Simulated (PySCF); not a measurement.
In(F)3(HOMe) (CH4F3InO), SMILES OC.[F][In]([F])[F] (of its parts, which are bonded in the computed structure), neutral, multiplicity 1.

Geometry optimised at B3LYP-D3(BJ)/def2-SVP. The structure was generated by enumeration; whether it is a known compound was not checked. The def2 effective core potentials stand for the cores of In; spin–orbit coupling is left out.

Computed with B3LYP-D3(BJ)/def2-SVP run with PySCF 2.14.0.

Frequencies are harmonic and unscaled.

Computed harmonic wavenumbers and intensities:
```csv
mode,ν (cm⁻¹),IR (km/mol),moving atoms (share of kinetic energy)
1,55,1.4,"F 53 %, C 27 %, H 14 %"
2,70,4.6,"H 67 %, F 25 %"
3,82,0.2,"F 51 %, H 21 %, C 17 %"
4,118,20.0,"F 77 %, O 8 %"
5,122,21.5,"F 74 %, H 11 %, In 8 %"
6,142,20.8,"F 31 %, O 26 %, H 22 %, In 11 %, C 10 %"
7,169,70.2,"F 60 %, In 23 %, O 12 %"
8,202,9.0,"C 30 %, O 30 %, H 21 %, In 10 %, F 9 %"
9,331,32.7,"O 76 %, H 10 %, In 10 %"
10,573,8.5,F 97 %
11,604,82.6,"F 80 %, In 15 %"
12,629,54.8,"F 77 %, In 18 %"
13,675,144.4,H 81 %
14,1031,86.5,"C 48 %, O 42 %, H 10 %"
15,1104,64.0,H 87 %
16,1177,0.3,"H 77 %, C 18 %"
17,1349,47.0,"H 78 %, C 13 %, O 9 %"
18,1465,4.8,H 93 %
19,1471,8.4,H 94 %
20,1479,12.8,H 95 %
21,3050,24.2,H 98 %
22,3150,7.9,"H 90 %, C 10 %"
23,3173,5.2,"H 90 %, C 10 %"
24,3698,130.6,H 94 %
```
